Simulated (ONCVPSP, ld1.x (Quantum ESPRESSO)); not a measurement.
**Pseudopotentials across the periodic table**

Generated with ld1.x 7.5 (TM, RRKJ, ultrasoft, PAW), atompaw 4.2 or ONCVPSP 4.0.1. The cutoff is in Ry: for ld1.x and atompaw files where the sum of valence levels is converged to 10 mRy in a Bessel basis, for ONCV files where the hardest occupied wave has 1 mHa per electron of residual kinetic energy. The error is the largest all-electron minus pseudo excitation energy over each file’s own test configurations (ionisations up to +4, promotions, holes and added fractions of an electron), all of which were solved. The labels leave out finer settings (local radius, basis sizes, second energies), which also bear on the numbers. Spin-polarised tests are not counted. The rows are a selection from randomly drawn settings: files with unsolved tests, undetermined cutoffs or missed reference levels are left out.

A true bound ghost makes a file unfit for plane-wave use even where its test errors are small: the radial tests pick states by their node count and pass the ghost by.

| element | potential | cutoff (Ry) | largest error (meV) | bound ghosts |
| --- | --- | --- | --- | --- |
| S | TM, PBEsol, scalar-relativistic, rc 1.30/1.65 (sp), local smoothed, core correction no, reference 3s2 3p4 | 35 | +321 | none |
| Ti | ONCV, PBE, scalar-relativistic, rc 1.45/1.65/1.80 (spd), local smoothed, core correction yes, reference 3s2 3p6 3d2 4s1, qcut 9.4/12.6/13.9, projectors 2/3/2 | 112 | -7.0 | none |
| Pm | ONCV, PBEsol, scalar-relativistic, rc 2.15/2.65/3.45/3.75 (spdf), local smoothed, core correction yes, reference 5s2 5p6 5d1 6s1, qcut 5.7/4.2/3.6/3, projectors 2/3/1/2 | 27 | +12 | none |
| Er | ONCV, PBE, scalar-relativistic, rc 1.85/1.45/3.40 (spd), local smoothed, core correction yes, reference 5s2 5p6 5d1.5 6s1.5, qcut 5.5/6.2/5, projectors 2/2/1 | 83 | -4.5 | none |
| Tm | ONCV, PBE, fully relativistic, rc 3.40/3.05/3.20 (spd), local smoothed, core correction yes, reference 5d1 6s2, qcut 1.6/3.1/5.1, projectors 2/3/3 | 16 | -94 | none |
| Os | TM, PBE, scalar-relativistic, rc 2.05/2.35/2.10 (spd), local s, core correction yes, reference 5d5 6s0 6p0 | 35 | -186 | none |
| Pu | ONCV, PBE, scalar-relativistic, rc 2.05/2.40/1.45/1.25 (spdf), local smoothed, core correction yes, reference 5d10 5f5 6s2 6p6 6d1 7s2, qcut 6.2/4.5/8.7/8.8, projectors 2/3/2/2 | 232 | -35 | s, p |

(1) Fill in the row for Ir: ONCV, PBE, scalar-relativistic, rc 1.85/1.50/2.30 (spd), local smoothed, core correction no, reference 5s2 5p6 5d7 6s2, qcut 6/10.3/5.8, projectors 2/2/2.

Answers

(1) cutoff 67 Ry, largest error -20 meV, bound ghosts: none.

Cost: 8 timed runs behind this took 4.3 to 14 s of wall time each (median 5.6 s), on one thread (processor not recorded).
